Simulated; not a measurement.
Reactions of C2H6AlBr (`C[CH2][AlH][Br]`).

Program: an electronic-structure code. Geometries: PBE0-D4/def2-TZVP. ΔE: electronic, gas phase. CCSD(T)/CBS is the MP2 limit (def2-TZVPP, def2-QZVPP) plus CCSD(T) − MP2 in def2-TZVPP, frozen cores. This one scheme is used for every species. DFT in def2-TZVPP. B3LYP here is the variant with VWN-RPA as its local correlation; programs differ in this. def2 core potentials past Kr. For Br, Cd, Ge, Mo, Se outer-core shells are correlated without core-valence functions, which leaves a few kJ/mol of doubt a bond. Scalar relativity is left out up to krypton. One conformer a species, not always the lowest.

```json
{"reaction": "`C[CH2][AlH][Br]` + CH₃OH → `C[O][AlH][Br]` + ethane", "CCSD/CBS(def2) (eV)": "-1.57", "MP2/CBS(def2) (eV)": "-1.58", "B2PLYP (eV)": "-1.64", "B3LYP-D4 (eV)": "-1.61", "CCSD(T)/CBS(def2) (eV)": "-1.55"}
{"reaction": "`C[CH2][AlH][Br]` + H₂Se → `C[CH2][AlH][SeH]` + HBr", "CCSD/CBS(def2) (eV)": "0.45", "MP2/CBS(def2) (eV)": "0.43", "B2PLYP (eV)": "0.45", "B3LYP-D4 (eV)": "0.44", "CCSD(T)/CBS(def2) (eV)": "0.43"}
{"reaction": "`C[CH2][AlH][Br]` + `FB[SeH]` → `CC[Se]BF` + `[AlH2][Br]`", "CCSD/CBS(def2) (eV)": "0.31", "MP2/CBS(def2) (eV)": "0.28", "B2PLYP (eV)": "0.31", "B3LYP-D4 (eV)": "0.31", "CCSD(T)/CBS(def2) (eV)": "0.30"}
{"reaction": "`C[CH2][AlH][Br]` + `[OH][GeH]([F])[F]` → `CC[O][GeH]([F])[F]` + `[AlH2][Br]`", "CCSD/CBS(def2) (eV)": "0.84", "MP2/CBS(def2) (eV)": "0.93", "B2PLYP (eV)": "0.82", "B3LYP-D4 (eV)": "0.80", "CCSD(T)/CBS(def2) (eV)": "0.85"}
{"reaction": "`C[CH2][AlH][Br]` + H₂S → `C[CH2][AlH][SH]` + HBr", "CCSD/CBS(def2) (eV)": "0.55", "MP2/CBS(def2) (eV)": "0.54", "B2PLYP (eV)": "0.53", "B3LYP-D4 (eV)": "0.50", "CCSD(T)/CBS(def2) (eV)": "0.53"}
{"reaction": "`C[CH2][AlH][Br]` + `[OH][Cd][SH]` → `C[S][Cd][OH]` + `[CH3][AlH][Br]`", "CCSD/CBS(def2) (eV)": "0.12", "MP2/CBS(def2) (eV)": "0.08", "B2PLYP (eV)": "0.08", "B3LYP-D4 (eV)": "0.07", "CCSD(T)/CBS(def2) (eV)": "0.11"}
{"reaction": "`C[CH2][AlH][Br]` + `C[N]=[Mo](=[O])([OH])[F]` → `C[N]=[Mo](=[O])([F])[O]C` + `[CH3][AlH][Br]`", "CCSD/CBS(def2) (eV)": "0.31", "MP2/CBS(def2) (eV)": "0.32", "B2PLYP (eV)": "0.23", "B3LYP-D4 (eV)": "0.22", "CCSD(T)/CBS(def2) (eV)": "0.30"}
{"reaction": "`C[CH2][AlH][Br]` + silanol → `C[CH2][AlH][O][SiH3]` + HBr", "CCSD/CBS(def2) (eV)": "0.08", "MP2/CBS(def2) (eV)": "0.12", "B2PLYP (eV)": "0.04", "B3LYP-D4 (eV)": "0.00", "CCSD(T)/CBS(def2) (eV)": "0.08"}
{"reaction": "`C[CH2][AlH][Br]` + `O[SiH](O)CCl` → `C[CH2][Al]([Cl])[Br]` + `C[SiH](O)O`", "CCSD/CBS(def2) (eV)": "-2.56", "MP2/CBS(def2) (eV)": "-2.62", "B2PLYP (eV)": "-2.55", "B3LYP-D4 (eV)": "-2.51", "CCSD(T)/CBS(def2) (eV)": "-2.54"}
{"reaction": "`C[CH2][AlH][Br]` + `[CH3][Al]([F])[F]` → `[CH3][AlH][Br]` + `C[CH2][Al]([F])[F]`", "CCSD/CBS(def2) (eV)": "0.02", "MP2/CBS(def2) (eV)": "0.03", "B2PLYP (eV)": "0.01", "B3LYP-D4 (eV)": "0.02", "CCSD(T)/CBS(def2) (eV)": "0.03"}
```

Largest T1 diagnostic: 0.022, for `C[N]=[Mo](=[O])([OH])[F]`.

Wall-clock times of runs on species here (2 to 14 atoms): PBE0-D4/def2-TZVPP single point (26 runs), 0.25 to 17 s each on 2 to 8 threads, plus one NVIDIA H100 GPU for 2 of the runs; B3LYP-D4/def2-TZVPP single point (26 runs), 0.25 to 27 s each on 2 to 8 threads, plus one NVIDIA H100 GPU for 2 of the runs; CCSD(T)/def2-QZVPP single point (7 runs), 6.5 s to 4.8 min each on 2 threads, plus one NVIDIA H100 GPU for 2 of the runs; PBE0-D4/def2-TZVP relaxation (26 runs), 0.6 to 84 s each on 2 to 8 threads, plus one NVIDIA H100 GPU for 2 of the runs; CCSD(T)/def2-TZVPP single point (26 runs), 0.3 s to 8.8 min each on 2 to 8 threads, plus one NVIDIA H100 GPU for 4 of the runs; PBE0-D4/def2-TZVP vibrational analysis (24 runs), 2.9 s to 6.4 min each on 2 to 8 threads, plus one NVIDIA H100 GPU for 2 of the runs. They ran on various AMD EPYC, Arm Neoverse and Intel Xeon processors (where recorded). Some hosts and some GPUs were shared, and the program was a development build.
